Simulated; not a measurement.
Results of a calculation; reference values are marked as such.
Bh, 107 electrons, occupied as [Rn] 5f14 6d5 7s2.

Level of theory: scalar-relativistic Kohn-Sham, PBE, spin-unpolarised, spherical densities, finite nucleus; Fermi nuclear charge, rms radius 5.97 fm (estimated from 0.836 A^(1/3) + 0.57 fm) (a radial shooting solver on a logarithmic mesh with Libxc functionals).

Energy parts (eV):
| part | energy |
|---|---|
| total | -1128723.02 |
| kinetic | 1439555.44 |
| electron-nucleus | -2959520.39 |
| Hartree | 408253.71 |
| exchange-correlation | -17011.79 |

Orbitals (lengths in bohr, moments of r in powers of bohr; r(90%) holds 90 % of the orbital's charge):
orbital  occ.  eigenvalue (eV)  r(90%)      <r^2>
1s          2        -169864.1  0.0202  0.0001649
2s          2        -33816.77  0.0707   0.002412
2p          6        -26210.76  0.0725   0.002397
3s          2        -8939.903   0.172    0.01559
3p          6        -6895.196   0.187    0.01808
3d         10        -5528.359   0.177    0.01533
4s          2        -2480.421   0.356    0.06995
4p          6        -1817.284   0.397    0.08629
4d         10        -1296.466   0.419    0.09306
4f         14        -794.4388   0.415    0.08546
5s          2        -607.8325   0.698     0.2757
5p          6        -390.5401   0.807     0.3641
5d         10        -205.6378   0.938     0.4774
5f         14         -36.2293    1.28     0.8140
6s          2         -97.4878    1.49      1.235
6p          6         -43.7444    1.91      1.992
6d          5          -4.4257    3.49      5.877
7s          2          -7.2800    4.25      9.455

The highest occupied level is 6d at -4.426 eV. The electron density at the nucleus is 2.567e+07 e/bohr^3 (large components only). For comparison, the ionisation energy in NIST's Atomic Spectra Database is 7.7 eV (semi-empirical). In exact Kohn-Sham theory the highest level is minus the ionisation energy, but local and semilocal functionals leave it too shallow, through self-interaction and a potential that decays too fast; potentials with the right tail come closer.

Beside tabulated values, note that spin-unpolarised runs miss the spin-polarisation part of the exchange energy of open shells, and scalar-relativistic runs lack spin-orbit coupling.

The calculation behind this needed 0.21 s (wall time) on one thread (processor not recorded).
